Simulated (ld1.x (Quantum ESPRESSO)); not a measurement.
# Pseudopotential generation for aluminium (Al): RRKJ, LDA (PZ), scalar-relativistic.

ld1.x (Quantum ESPRESSO) 7.5 input, shortened:

```
&input
   title='Al', zed=13., rel=1, dft='PZ', iswitch=3,
   config='[Ne] 3s2 3p1 3d-2'
 /
 &inputp
   pseudotype=2, tm=.false., lloc=1,
   nlcc=.true., new_core_ps=.true., rcore=0.70
 /
3
3S  1  0   2.00   0.00  1.50  1.50  0.0
3D  3  2  -2.00   0.15  1.90  1.90  0.0
3P  2  1   1.00   0.00  2.10  2.10  0.0
 &test
   configts(1)='3s2 3p1'
 /
```

All-electron outer shells of the reference configuration (LDA (PZ), scalar-relativistic, ld1.x):

```
shell  level (eV)  outermost node (bohr)  outermost maximum (bohr)
   2s     -107.50                   0.17                      0.50
   2p      -69.71                      –                      0.43
   3s       -7.84                   0.80                      2.06
   3p       -2.79                   0.82                      2.64
```

Problem. Does the generator finish with these settings?

Solution. No. ld1.x (Quantum ESPRESSO) 7.5 stopped with "compute_chi: n is too large": the Bessel-function wave could not be built (negative determinant in compute_phi), and the routine for χ then failed on it.

Run time: the run behind this lasted 0.07 s of wall time on one thread (processor not recorded).
